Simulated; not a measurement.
Wavefunction ladder for C₃H₉BO, SMILES `BOC(C)C`

```tsv
atom	x (Å)	y (Å)	z (Å)
B1	0.733	2.113	-0.175
O2	0.570	0.847	-0.576
C3	-0.140	-0.118	0.204
C4	-1.338	-0.584	-0.594
C5	0.809	-1.245	0.544
H6	0.274	2.482	0.875
H7	1.344	2.841	-0.903
H8	-0.478	0.371	1.126
H9	-1.904	-1.328	-0.029
H10	-2.001	0.252	-0.823
H11	-1.014	-1.035	-1.535
H12	1.184	-1.714	-0.369
H13	0.299	-2.006	1.139
H14	1.662	-0.875	1.116
```

Charge 0, multiplicity 1. The structure was optimised at the PBE0-D4/def2-TZVP level. It is one conformer, not always the lowest. Frozen core, restricted reference. CBS rows extrapolate triple and quadruple zeta; past MP2 they add the triple-zeta difference.

```
     basis     HF (Eh)  MP2 corr.  CCSD corr.       (T)  CCSD(T) total
  def2-SVP           ?          ?    -0.76455  -0.02141              ?
def2-TZVPP  -218.51368   -0.86762    -0.91687  -0.03460     -219.46515
def2-QZVPP  -218.52444          ?           –         –              –
 CBS(def2)           ?   -0.96926    -1.01851     as TZ              ?
```

Q: Fill in the withheld values. (Estimate.)

A: Computed: def2-SVP HF (Eh): -218.26604; def2-SVP MP2 corr.: -0.70402; def2-SVP CCSD(T) total: -219.05200; def2-QZVPP MP2 corr.: -0.92601; CBS(def2) HF (Eh): -218.52593; CBS(def2) CCSD(T) total: -219.57904.

Wall-clock times of runs on this molecule (14 atoms): PBE0-D4/def2-SVP single point, 1.1 s; PBE0-D4/def2-TZVPP single point, 2.9 s; PBE0-D4/def2-QZVPP single point, 7.5 s; PBE0-D4/def2-TZVP relaxation, 18 s; PBE0-D4/def2-TZVP vibrational analysis, 2.8 min; CCSD(T)/def2-TZVPP single point, 3.6 min. They ran on 4 threads (processor not recorded). The program was a development build.
